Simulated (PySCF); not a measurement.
Ionisation energy of At(39+) by level of theory

At(39+) [Kr] 4d10 → At(40+) [Kr] 4d9 [4d3/2^4 4d5/2^5, M_J = 5/2], as a difference of total energies. All numbers are calculated (PySCF 2.14, the two-component X2C-1e Hamiltonian, in an even-tempered Gaussian basis (16 s from 4.6 bohr⁻², ratio 2.8; 14 p from 5.9 bohr⁻², ratio 2.8; 9 d from 5.9 bohr⁻², ratio 2.8; 3 f from 28 bohr⁻², ratio 3)). Correlated levels: [Ar] 3d10 frozen; the 90 highest virtual spinors dropped. "Screened" scales the spin-orbit matrix elements by Boettger's factors to mimic the two-electron term; Breit and QED terms are absent.

| method | ionisation energy (eV) |
| --- | --- |
| GHF (spin-free) | 1961.4 |
| GMP2 (spin-free) | 1961.8 |
| GHF (screened spin-orbit) | 1946.2 |
| GMP2 (screened spin-orbit) | 1946.6 |

Breit and QED terms and the two-electron picture change are absent.

The spin-free rows lack the spin-orbit shift.

For comparison: 1948 ± 4 eV (theoretical estimate listed by NIST; NIST Atomic Spectra Database, ionization energies).
